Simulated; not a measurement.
Ideal-gas functions of AsH3OSi (`O1[SiH2][AsH]1`) at 298.15 K and 1 bar, from a frequency run at PBE0-D4/def2-TZVP.

Molar mass 122.03 g/mol, point group C1 (symmetry number 1), electronic degeneracy 1, moments of inertia 30.056, 130.432, 149.742 u Å². Harmonic wavenumbers (cm⁻¹, unscaled): 413, 435, 483, 592, 663, 746, 798, 879, 970, 2143, 2240, 2259.

Use S(trans) = R[1.5 ln M + 2.5 ln T − 1.1517]; rotational temperatures θ = 24.2544 K / I; S(rot) = R[ln(√π/σ · √(T³/θAθBθC)) + 1.5]; for each mode x = 1.438777 ν̃/T, S = R[x/(eˣ − 1) − ln(1 − e⁻ˣ)] and H = RT x/(eˣ − 1); 1 cm⁻¹ = 0.0119627 kJ/mol; R = 8.31446 J/(mol·K).

Question: By hand: the entropy, in J/(mol·K).

Answer: Translation 168.8. Rotation: θ = 0.807, 0.186, 0.162 K, giving 103.7. Vibration, mode by mode: 3.83, 3.52, 2.94, 1.94, 1.48, 1.07, 0.87, 0.64, 0.44, 0.00, 0.00, 0.00, in all 16.7. Electronic 0.0. Sum 289.2 J/(mol·K).

Question: By hand: H − E and G − E in kJ/mol, counted from the electronic energy.

Answer: Zero-point energy ½ × 12621 × 0.0119627 = 75.5; thermal vibration 3.6; translation, rotation and pV give 4 RT = 9.9. H − E = 89.0 kJ/mol, and G − E = 89.0 − 298.15 × 289.2/1000 = 2.8 kJ/mol.

Vibration gives 6 % of the entropy. The sum counts one conformer and one mirror image; others add a mixing term.

Wall times of runs on this molecule (6 atoms): PBE0-D4/def2-TZVP relaxation, 22 s; PBE0-D4/def2-TZVP vibrational analysis, 73 s. They ran on 2 threads of Arm Neoverse V1. The hosts were shared with other jobs. The program was a development build.
